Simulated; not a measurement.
Values are calculated unless marked as measured or tabulated.
Charge is removed step by step from the 7s up level of the radium ion Ra+, starting from [Rn] 7s(up 1, down 0). Level of theory: scalar-relativistic Kohn-Sham, BLYP, spin-polarised, spherical densities, finite nucleus; Fermi nuclear charge, rms radius 5.7211 fm (a radial shooting solver on a logarithmic mesh with Libxc functionals).

removed (e),E - E(0) (eV),eigenvalue (eV),E minus straight line (eV)
0,0.000,-7.896,0.000
0.125,1.024,-8.490,-0.264
0.25,2.122,-9.088,-0.454
0.375,3.296,-9.691,-0.569
0.5,4.545,-10.298,-0.609
0.625,5.870,-10.909,-0.572
0.75,7.272,-11.524,-0.458
0.875,8.750,-12.142,-0.268
1,10.307,-12.759,0.000

Removing the whole electron costs 10.307 eV by Delta-SCF, against 7.896 eV from minus the eigenvalue at the starting occupation. Slater's transition state (half an electron removed) gives 10.298 eV. Integrating minus the eigenvalue over the occupation (Janak's theorem) gives 10.309 eV. In this scalar-relativistic scheme the density is built from large components alone, so the theorem holds only approximately. The mean slope of the eigenvalue, de/dn, is 4.86 eV per electron. Ionisation energy of Ra+ in the NIST Atomic Spectra Database: 10.147 eV (measured).

Beside tabulated values, note that scalar-relativistic runs lack spin-orbit coupling.

Timing: 9 timed runs behind this took 0.41 to 0.43 s of wall time each (median 0.42 s), on one thread (processor not recorded).
